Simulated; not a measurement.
A set of 12 reactions (redistribution), with CCSD(T)/CBS values in kJ/mol:

```csv
reaction,ΔE
`O=CO[SiH](F)Br` + `CB(C)N` → `N[SiH](F)Br` + `CB(C)OC=O`,41.0
`FB[O][GeH3]` + `CC(C)BN` → `[NH2][GeH2][O]BF` + `BC(C)C`,121.4
`[F][SnH]([SiH3])[Cl]` + `FC(F)(F)[O][GeH2][Cl]` → `[F][SnH]([Cl])[O]C(F)(F)F` + `[SiH3][GeH2][Cl]`,21.3
`C=C([SiH3])[SiH2]O` + `C=[C]([AlH2])[GeH3]` → `C=[C]([AlH2])[SiH2]O` + `C=[C]([SiH3])[GeH3]`,-3.5
`C[CH2][Al]([NH2])[F]` + `[F][Zn][Cl]` → `[NH2][Al]([F])[F]` + `C[CH2][Zn][Cl]`,-107.3
`[GeH3][SiH2][GeH3]` + `[SiH3]O[SiH2][SiH3]` → `[SiH3][O][GeH3]` + `[SiH3][SiH2][SiH2][GeH3]`,69.5
`N[SiH2][GaH2]` + `B1[SiH2]S1` → `[SiH3][GaH2]` + `NB1[SiH2]S1`,-68.2
`[NH2][Mo](=[O])([F])=[S]` + `O[CH]([AlH2])[SiH3]` → `[O]=[Mo]([OH])([F])=[S]` + `N[CH]([AlH2])[SiH3]`,-37.4
`[OH][Y]([OH])[Cl]` + `[F][GeH2][Cl]` → `[OH][Y]([OH])[F]` + `[Cl][GeH2][Cl]`,-2.5
`[NH2][Y]([OH])[F]` + `CSB(F)F` → `[OH][Y]([F])[F]` + `CSB(N)F`,-96.9
`O=C[SiH](Cl)O[SiH3]` + `CC[SiH2][SiH3]` → `CC[SiH](Cl)O[SiH3]` + `O=C[SiH2][SiH3]`,-10.1
`O[SiH](F)[SiH2]I` + `[CH3][SnH]([CH3])[CH3]` → `O[SiH](F)[SiH3]` + `[CH3][Sn]([CH3])([CH3])[I]`,-50.2
```

Isolated molecules relaxed with PBE0-D4/def2-TZVP; ΔE leaves out vibrations. CCSD(T)/CBS adds triple-zeta CCSD(T) − MP2 to the extrapolated MP2 energy (def2 sets, frozen cores). Functionals use def2-TZVPP. B3LYP here is the variant with VWN-RPA as its local correlation; programs differ in this. def2 core potentials past Kr. For Br, Ga, Ge, I, Mo, Sn, Y outer-core shells are correlated without core-valence functions, which leaves a few kJ/mol of doubt a bond. Scalar relativity is left out up to krypton. One conformer a species, not always the lowest.

(1) Give the mean, mean absolute and largest difference (level minus CCSD(T)/CBS, kJ/mol) for: r2SCAN-D4, B3LYP-D4, ωB97X-V, ωB97M-V, B2PLYP, PBE0, B3LYP, HF/def2-TZVPP, MP2/def2-TZVPP, SCS-MP2/def2-TZVPP, CCSD/def2-TZVPP, MP2/def2-QZVPP, SCS-MP2/def2-QZVPP, MP2/CBS(def2). (Best estimate.)

The largest T1 diagnostic in the set is 0.025, for `[O]=[Mo]([OH])([F])=[S]` (customary mark 0.02).

CCSD(T)/CBS is a level of theory with its own doubt, and the functionals carry their triple-zeta basis error, so these figures describe this set and don't rank the functionals.

## Answers

(1) Computed: 
```json
{"level": "r2SCAN-D4", "mean": "-0.7", "mean absolute": "3.5", "largest": "-10.7"}
{"level": "B3LYP-D4", "mean": "-0.5", "mean absolute": "3.0", "largest": "-9.6"}
{"level": "ωB97X-V", "mean": "-0.8", "mean absolute": "2.8", "largest": "-6.3"}
{"level": "ωB97M-V", "mean": "0.3", "mean absolute": "2.4", "largest": "-5.6"}
{"level": "B2PLYP", "mean": "-0.3", "mean absolute": "2.6", "largest": "-7.2"}
{"level": "PBE0", "mean": "-0.6", "mean absolute": "3.9", "largest": "-12.8"}
{"level": "B3LYP", "mean": "-0.2", "mean absolute": "3.2", "largest": "-9.6"}
{"level": "HF/def2-TZVPP", "mean": "1.2", "mean absolute": "6.2", "largest": "20.7"}
{"level": "MP2/def2-TZVPP", "mean": "-0.4", "mean absolute": "3.8", "largest": "-14.4"}
{"level": "SCS-MP2/def2-TZVPP", "mean": "0.2", "mean absolute": "3.5", "largest": "-9.4"}
{"level": "CCSD/def2-TZVPP", "mean": "1.2", "mean absolute": "2.9", "largest": "8.4"}
{"level": "MP2/def2-QZVPP", "mean": "-1.0", "mean absolute": "2.0", "largest": "-8.8"}
{"level": "SCS-MP2/def2-QZVPP", "mean": "-0.4", "mean absolute": "1.8", "largest": "4.7"}
{"level": "MP2/CBS(def2)", "mean": "-1.4", "mean absolute": "2.4", "largest": "-8.0"}
```

Wall-clock times of runs on species here (3 to 15 atoms): PBE0-D4/def2-TZVPP single point (48 runs), 1 to 7 s each on 2 to 8 threads, plus one NVIDIA H100 GPU for 4 of the runs; r2SCAN-D4/def2-TZVPP single point (48 runs), 1.9 to 18 s each on 2 to 8 threads, plus one NVIDIA H100 GPU for 4 of the runs; B97M-V/def2-TZVPP single point (40 runs), 2.5 to 29 s each on 2 to 8 threads, plus one NVIDIA H100 GPU for 2 of the runs; wB97M-V/def2-TZVPP single point (48 runs), 3.2 to 27 s each on 2 to 8 threads, plus one NVIDIA H100 GPU for 4 of the runs; PBE0-D4/def2-TZVP relaxation (48 runs), 4.8 s to 7.6 min each on 2 to 8 threads, plus one NVIDIA H100 GPU for 5 of the runs; PBE0-D4/def2-TZVP vibrational analysis (40 runs), 14 s to 6.1 min each on 2 to 8 threads, plus one NVIDIA H100 GPU for 3 of the runs. They ran on various AMD EPYC, Arm Neoverse and Intel Xeon processors (where recorded). Some hosts and some GPUs were shared with other jobs. The program was a development build.
